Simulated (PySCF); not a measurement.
# Gd(NC)3: one run

Gd(NC)3 (singlet in the valence; each metal's 4f electrons, 7 of them, lie in its core potential, out of spins and levels). PySCF 2.14.0, RKS M06-L, Gd lcecp-1-SVP with ECP53, N def2-SVP, C def2-SVP; non-relativistic Hamiltonian with scalar-relativistic core potentials where named; density fitting; no spin-orbit coupling. Purpose: level M06-L.

```python
mol = gto.M(atom='''
Gd     0.00000    -0.00000     0.00000
N      2.22376    -0.00002    -0.00000
C      3.41079    -0.00003    -0.00000
N     -1.11186     1.92584     0.00000
C     -1.70537     2.95384     0.00000
N     -1.11189    -1.92582    -0.00000
C     -1.70542    -2.95381    -0.00000''',
    basis={'Gd': 'lcecp-1-SVP', 'N': 'def2-SVP', 'C': 'def2-SVP'},
    ecp={'Gd': 'lcecp-1-SVP'},
    charge=0, spin=0)
mf = dft.RKS(mol, xc='M06L')
mf.grids.atom_grid = (75, 302)  # f atoms: unpruned, at least (60, 302)
mf = mf.density_fit()  # fitting sets: Gd AutoAux, N def2-universal-JKFIT, C def2-universal-JKFIT
mf.conv_tol = 1e-08; mf.max_cycle = 55
mf.kernel(dm0)  # dm0: converged density of the relaxed state
mf.nuc_grad_method().kernel()
```

Run from Python with OMP_NUM_THREADS=2; the lines above give its settings. Where DIIS fails, smearing, a level shift and second-order steps follow.
It took 9.7 s on 2 threads of Arm Neoverse V2, with other jobs on the host, from an already converged density.

(1) Where do the frontier levels lie, over both spins?

(2) What are the Mulliken charges and spins?

(3) What forces act on the atoms (eV/Å)?

The geometry was relaxed with PBE0 (Gd lcecp-1-SVP with ECP53, N def2-SVP, C def2-SVP).

An lcecp potential fixes the number of 4f electrons, so in runs with it no electron can move into or out of that shell.

Results:

(1) HOMO -7.39 eV, LUMO -3.47 eV. The 4f levels lie in the core potential and are missing.

(2) 
```csv
atom,charge (e),spin (e)
Gd1,1.544,0.000
N2,-0.414,0.000
C3,-0.101,0.000
N4,-0.414,0.000
C5,-0.101,0.000
N6,-0.414,0.000
C7,-0.101,0.000
```
The spin of the 4f electrons in the core isn't counted.

(3) 
```
Gd   0.04  0.00  0.00
N   -0.15  0.00  0.00
C    0.40  0.00  0.00
N    0.06 -0.14  0.00
C   -0.20  0.35  0.00
N    0.06  0.14  0.00
C   -0.20 -0.35  0.00
```
Forces carry noise of the integration grid, about 0.01 to 0.03 eV/Å.
